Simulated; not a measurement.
Born–Oppenheimer molecular dynamics of FGe2H3O (7 atoms, charge 0, multiplicity 1). It starts at the highest image of a converged band. Of that band: Neighbouring images differ by up to 1.4 eV, so the band resolves the path poorly. A vibrational analysis at the climbing image gives one clearly imaginary mode, 1224i cm⁻¹: a first-order saddle point.

Level of theory: RKS B3LYP-D4/def2-SVP.

```json
{"ensemble": "NVE (velocity Verlet)", "time step": "0.5 fs", "steps asked": "200", "starting velocities drawn for": "100 K", "seed": "11911"}
```

Frames 0.5 fs apart, positions in Å, forces in eV/Å.

Velocities at 40.0 fs (Å/ps):

```
F 0.88 -1.96 -1.31
Ge 2.44 -2.42 1.27
O -14.40 0.08 -9.53
Ge -0.61 3.43 1.36
H 36.17 26.90 -5.57
H 19.22 -34.38 2.31
H 24.73 -29.67 -9.84
```

```xyz
7
Properties=species:S:1:pos:R:3:forces:R:3 time_fs=40.0 energy_less_start_eV=-0.564 T=972
F -2.466 -0.321 -0.303 -0.23 -0.37 -0.09
Ge -1.056 0.536 -0.854 1.98 -0.46 2.11
O 0.528 -0.893 -0.662 -1.20 1.34 -0.42
Ge 0.799 0.230 0.754 -1.46 0.30 -0.83
H -1.701 1.409 -1.972 0.52 -0.49 -0.53
H 0.269 -0.276 2.125 0.32 -0.04 -0.14
H 2.000 1.204 0.842 0.07 -0.28 -0.11
7
Properties=species:S:1:pos:R:3:forces:R:3 time_fs=40.5 energy_less_start_eV=-0.594 T=1018
F -2.465 -0.322 -0.304 -0.23 -0.33 -0.11
Ge -1.054 0.534 -0.854 2.01 -0.49 2.06
O 0.520 -0.893 -0.667 -1.21 1.42 -0.37
Ge 0.799 0.231 0.755 -1.48 0.20 -0.83
H -1.682 1.422 -1.975 0.52 -0.53 -0.46
H 0.279 -0.294 2.126 0.33 0.00 -0.18
H 2.013 1.188 0.837 0.06 -0.27 -0.10
7
Properties=species:S:1:pos:R:3:forces:R:3 time_fs=41.0 energy_less_start_eV=-0.625 T=1066
F -2.465 -0.323 -0.305 -0.23 -0.30 -0.13
Ge -1.053 0.533 -0.853 2.04 -0.52 2.00
O 0.513 -0.893 -0.672 -1.23 1.51 -0.33
Ge 0.799 0.233 0.755 -1.49 0.10 -0.84
H -1.662 1.433 -1.980 0.51 -0.57 -0.39
H 0.290 -0.311 2.127 0.34 0.04 -0.22
H 2.025 1.173 0.831 0.06 -0.25 -0.09
7
Properties=species:S:1:pos:R:3:forces:R:3 time_fs=41.5 energy_less_start_eV=-0.657 T=1116
F -2.465 -0.324 -0.305 -0.23 -0.26 -0.16
Ge -1.052 0.532 -0.852 2.06 -0.55 1.93
O 0.505 -0.892 -0.677 -1.25 1.59 -0.28
Ge 0.798 0.235 0.756 -1.49 0.00 -0.84
H -1.641 1.444 -1.985 0.50 -0.61 -0.32
H 0.301 -0.328 2.127 0.34 0.07 -0.25
H 2.038 1.156 0.826 0.05 -0.23 -0.09
7
Properties=species:S:1:pos:R:3:forces:R:3 time_fs=42.0 energy_less_start_eV=-0.690 T=1168
F -2.464 -0.325 -0.306 -0.22 -0.23 -0.18
Ge -1.050 0.531 -0.851 2.09 -0.59 1.87
O 0.497 -0.891 -0.682 -1.26 1.67 -0.24
Ge 0.798 0.236 0.756 -1.48 -0.09 -0.85
H -1.619 1.452 -1.991 0.48 -0.65 -0.25
H 0.314 -0.345 2.126 0.34 0.10 -0.27
H 2.051 1.139 0.820 0.05 -0.21 -0.08
7
Properties=species:S:1:pos:R:3:forces:R:3 time_fs=42.5 energy_less_start_eV=-0.724 T=1221
F -2.464 -0.326 -0.307 -0.22 -0.19 -0.20
Ge -1.049 0.529 -0.850 2.11 -0.63 1.80
O 0.489 -0.890 -0.687 -1.27 1.74 -0.20
Ge 0.797 0.238 0.757 -1.46 -0.17 -0.87
H -1.595 1.460 -1.998 0.46 -0.68 -0.18
H 0.327 -0.362 2.125 0.34 0.12 -0.29
H 2.064 1.122 0.814 0.04 -0.20 -0.07
7
Properties=species:S:1:pos:R:3:forces:R:3 time_fs=43.0 energy_less_start_eV=-0.760 T=1276
F -2.464 -0.327 -0.308 -0.21 -0.15 -0.21
Ge -1.047 0.528 -0.849 2.14 -0.67 1.73
O 0.481 -0.889 -0.692 -1.28 1.81 -0.15
Ge 0.797 0.240 0.757 -1.44 -0.25 -0.88
H -1.571 1.465 -2.006 0.44 -0.71 -0.12
H 0.341 -0.378 2.123 0.32 0.15 -0.29
H 2.077 1.104 0.808 0.03 -0.18 -0.07
7
Properties=species:S:1:pos:R:3:forces:R:3 time_fs=43.5 energy_less_start_eV=-0.796 T=1332
F -2.463 -0.329 -0.308 -0.20 -0.11 -0.23
Ge -1.045 0.527 -0.848 2.16 -0.72 1.67
O 0.473 -0.887 -0.697 -1.29 1.87 -0.11
Ge 0.796 0.242 0.758 -1.40 -0.32 -0.90
H -1.545 1.469 -2.013 0.41 -0.73 -0.07
H 0.356 -0.394 2.121 0.31 0.17 -0.29
H 2.090 1.085 0.802 0.01 -0.16 -0.07
7
Properties=species:S:1:pos:R:3:forces:R:3 time_fs=44.0 energy_less_start_eV=-0.834 T=1390
F -2.463 -0.330 -0.309 -0.20 -0.07 -0.25
Ge -1.044 0.525 -0.847 2.18 -0.77 1.61
O 0.464 -0.885 -0.702 -1.29 1.93 -0.07
Ge 0.795 0.243 0.758 -1.35 -0.38 -0.92
H -1.518 1.471 -2.021 0.37 -0.74 -0.02
H 0.371 -0.410 2.117 0.29 0.18 -0.28
H 2.103 1.067 0.795 -0.01 -0.15 -0.07
7
Properties=species:S:1:pos:R:3:forces:R:3 time_fs=44.5 energy_less_start_eV=-0.872 T=1449
F -2.463 -0.331 -0.310 -0.19 -0.03 -0.27
Ge -1.042 0.524 -0.846 2.20 -0.83 1.55
O 0.455 -0.883 -0.707 -1.29 1.99 -0.03
Ge 0.795 0.245 0.759 -1.29 -0.43 -0.95
H -1.491 1.472 -2.029 0.33 -0.74 0.02
H 0.387 -0.425 2.113 0.27 0.19 -0.27
H 2.116 1.048 0.789 -0.03 -0.14 -0.07
7
Properties=species:S:1:pos:R:3:forces:R:3 time_fs=45.0 energy_less_start_eV=-0.910 T=1508
F -2.463 -0.332 -0.311 -0.18 0.01 -0.28
Ge -1.040 0.523 -0.845 2.22 -0.89 1.50
O 0.446 -0.881 -0.712 -1.29 2.03 0.02
Ge 0.794 0.247 0.759 -1.23 -0.48 -0.97
H -1.462 1.470 -2.036 0.29 -0.74 0.06
H 0.404 -0.440 2.109 0.24 0.19 -0.25
H 2.130 1.028 0.782 -0.05 -0.12 -0.07
7
Properties=species:S:1:pos:R:3:forces:R:3 time_fs=45.5 energy_less_start_eV=-0.949 T=1568
F -2.463 -0.334 -0.312 -0.17 0.05 -0.30
Ge -1.038 0.521 -0.844 2.23 -0.96 1.44
O 0.437 -0.878 -0.717 -1.28 2.07 0.06
Ge 0.793 0.248 0.760 -1.15 -0.52 -1.00
H -1.433 1.467 -2.044 0.24 -0.72 0.08
H 0.422 -0.455 2.104 0.21 0.19 -0.22
H 2.142 1.008 0.775 -0.08 -0.11 -0.07
```

Of the whole run (100 fs, mean temperature of the second half 1231 K): The conserved energy stayed within 0.14 meV per atom of its start (net change -0.063 meV per atom), so the integration is sound. The kinetic energy rose, since the run started high on the potential surface and went downhill. A run of 0.1 ps of so small a system gives no equilibrium averages. The orbitals stay closed-shell, which can raise the energy where a bond breaks towards radicals; this wasn't checked here.

Time of the run: 12 min on 2 threads of Arm Neoverse V1 (shared host), peak memory 0.27 GiB.
